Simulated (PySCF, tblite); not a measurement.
Isomers of C3H7FOSi. Level: GFN2-xTB in tblite, geometry and Hessian alike; calculated harmonic values, unscaled, isolated species. The method is semi-empirical: single wavenumbers can be off by several per cent or more. Modes of hydrogen on silicon can be 10 to 20 % off. One conformer each.

Electronic energies: PBE0-D3(BJ)/def2-SVP at its own geometries (PySCF, gas phase).

```
                SMILES  electronic energy, lowest = 0 (kJ/mol)
    F[C@@H]1CCO[SiH2]1                                   225.8
        C=C(CF)[SiH2]O                                   253.2
CO[C@@H]1[SiH2][C@H]1F                                   494.5
         F[Si@H]1CCCO1                                     0.0
F[C@@H]1C[C@H]1O[SiH3]                                   333.8
      C/C(F)=C/O[SiH3]                                   285.1
```

Task: How do GFN2-xTB zero-point energies change the relative energies?

Result: 
```tsv
SMILES	ZPE (kJ/mol)	of it from modes above 1550 cm⁻¹	electronic (kJ/mol)	with ZPE, lowest = 0 (kJ/mol)	lowest mode (cm⁻¹)	rings
F[Si@H]1CCCO1	259.1	121.5	0.0	0.0	92	1
F[C@@H]1CCO[SiH2]1	250.7	116.8	225.8	217.5	101	1
C=C(CF)[SiH2]O	239.2	131.2	253.2	233.4	42	0
C/C(F)=C/O[SiH3]	235.4	124.3	285.1	261.4	67	0
F[C@@H]1C[C@H]1O[SiH3]	237.7	114.5	333.8	312.3	34	1
CO[C@@H]1[SiH2][C@H]1F	240.6	117.2	494.5	476.0	108	1
```

The zero-point energies span 23.7 kJ/mol, from `C/C(F)=C/O[SiH3]` to `F[Si@H]1CCCO1`. The order is unchanged.

Task: And how do the electronic energies of GFN2-xTB itself compare?

Result: `F[Si@H]1CCCO1` 0.0; `F[C@@H]1CCO[SiH2]1` 164.5; `C=C(CF)[SiH2]O` 251.0; `C/C(F)=C/O[SiH3]` 195.9; `F[C@@H]1C[C@H]1O[SiH3]` 215.8; `CO[C@@H]1[SiH2][C@H]1F` 471.3 kJ/mol, lowest = 0. Against the energies above, taken from the same isomer `F[Si@H]1CCCO1`, the largest difference is 118.0 kJ/mol. The two levels were optimised apart and needn't hold the same conformer.

Task: What do entropy and thermal enthalpy add at 298.15 K and 1 bar (rigid rotor, harmonic oscillator, one conformer each)?

Result: 
```json
{"SMILES": "F[Si@H]1CCCO1", "point group": "C1", "symmetry number": "1", "S (J/(mol K))": "336.3", "H − H(0) (kJ/mol)": "19.78", "ZPE + H − H(0) − TS (kJ/mol)": "178.6"}
{"SMILES": "F[C@@H]1CCO[SiH2]1", "point group": "C1", "symmetry number": "1", "S (J/(mol K))": "333.8", "H − H(0) (kJ/mol)": "19.64", "ZPE + H − H(0) − TS (kJ/mol)": "170.9"}
{"SMILES": "C=C(CF)[SiH2]O", "point group": "C1", "symmetry number": "1", "S (J/(mol K))": "373.9", "H − H(0) (kJ/mol)": "24.12", "ZPE + H − H(0) − TS (kJ/mol)": "151.9"}
{"SMILES": "C/C(F)=C/O[SiH3]", "point group": "Cs", "symmetry number": "1", "S (J/(mol K))": "368.0", "H − H(0) (kJ/mol)": "24.00", "ZPE + H − H(0) − TS (kJ/mol)": "149.6"}
{"SMILES": "F[C@@H]1C[C@H]1O[SiH3]", "point group": "C1", "symmetry number": "1", "S (J/(mol K))": "362.5", "H − H(0) (kJ/mol)": "22.23", "ZPE + H − H(0) − TS (kJ/mol)": "151.8"}
{"SMILES": "CO[C@@H]1[SiH2][C@H]1F", "point group": "C1", "symmetry number": "1", "S (J/(mol K))": "357.3", "H − H(0) (kJ/mol)": "22.87", "ZPE + H − H(0) − TS (kJ/mol)": "156.9"}
```

Wall time of the runs with 13 atoms in the input: PBE0-D3(BJ)/def2-SVP geometry optimisation in PySCF (6 runs), 32 s to 1.7 min each. They ran on one thread of various Arm Neoverse processors. The times give a sense of scale. The hosts were shared with other jobs.
